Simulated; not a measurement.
Computed with an electronic-structure code on PBE0-D4/def2-TZVP structures; ΔE is electronic, products minus reactants. CCSD(T)/CBS adds triple-zeta CCSD(T) − MP2 to the extrapolated MP2 energy (def2 sets, frozen cores). This one scheme is used for every species. DFT in def2-TZVPP. For Br outer-core shells are correlated without core-valence functions, which leaves a few kJ/mol of doubt a bond. Scalar relativity is left out up to krypton.

Reaction (silylene formation by 1,1-elimination): `C[SiH](Cl)Br` → `CBr` + `[SiH]Cl`

CCSD(T)/CBS gives +86.7 kcal/mol.

**Question.** Another level gave +83.9 kcal/mol. Which?
A. PBE/def2-TZVPP
B. BHLYP/def2-TZVPP
C. SCS-MP2/def2-TZVPP
D. LC-ωPBE/def2-TZVPP

**Answer.** B. BHLYP 83.9, SCS-MP2/def2-TZVPP 85.8, PBE 81.5, LC-ωPBE 90.5 kcal/mol.

Largest T1 diagnostic among the species: 0.013.

In def2-TZVPP, CCSD(T) changes the Hartree–Fock value by +1.7 kcal/mol (the triples alone add +0.5 kcal/mol) and MP2 changes it by +8.1 kcal/mol. From PBE to PBE0 (25 % exact exchange), in def2-TZVPP and without D4, ΔE moves by +4.5 kcal/mol.

CCSD(T)/CBS has its own doubt, a few kJ/mol and more with outer-core shells, so smaller differences from it don't rank the levels.

Wall times of runs on species here (3 to 8 atoms): PBE0-D4/def2-TZVPP single point (3 runs), 0.91 to 2.4 s each; PBE0-D4/def2-TZVP vibrational analysis (3 runs), 11 to 94 s each. They ran on 2 to 4 threads of Intel Xeon Platinum 8488C (where recorded). Some hosts were shared with other jobs. The program was a development build.
